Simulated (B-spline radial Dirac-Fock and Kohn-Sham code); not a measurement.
**Auger decay of the 4d5/2 hole in Md⁴⁺**

System: mendelevium as Md⁴⁺, configuration [Rn] 5f11.

Calculated with an atomic code on a B-spline grid, using one-electron (LDA, Dirac) transition rates at Dirac-Fock energies. Kinetic energies are configuration averages from the vacuum level; the two-hole energies are estimated from single-hole states.

```csv
transition,kinetic energy (eV),width (meV),share (%)
N5-N6O3,–,110,1.8
N5-N7O3,–,856,14.2
N5-N6O4,–,58.3,1.0
N5-N6O5,–,771,12.8
N5-O1O3,198.7,23.2,0.4
N5-N7O4,–,877,14.6
N5-N7O5,–,1510,25.1
N5-O2O3,282.8,25.5,0.4
N5-N7P1,–,188,3.1
N5-O1O4,325.2,18.8,0.3
N5-N7P2,–,170,2.8
N5-O1O5,340.9,97.3,1.6
N5-N7P3,–,133,2.2
N5-N7O6,–,77.2,1.3
N5-N7O7,–,125,2.1
N5-O2O5,426.6,93.7,1.6
N5-O1O6,484.1,21.2,0.4
N5-O1O7,486.7,33.2,0.6
N5-O3O5,531.2,120,2.0
N5-O4O5,657.8,124,2.1
N5-O5O5,673.6,137,2.3
N5-O5P3,810.7,19.7,0.3
N5-O5O6,816.7,89.3,1.5
N5-O5O7,819.8,107,1.8
```

A dash stands for an energy that rests on an unreliable hole state.

Coster-Kronig rates are the weakest part of this model and often come out 1.5 to 2.5 times too large. The listed channels hold 96 % of the non-radiative rate. Summed by principal shells, of 6.01 eV in all: NNO 73.4 %, NOO 16.5 %, NNP 8.9 %, NOP 1.2 %.
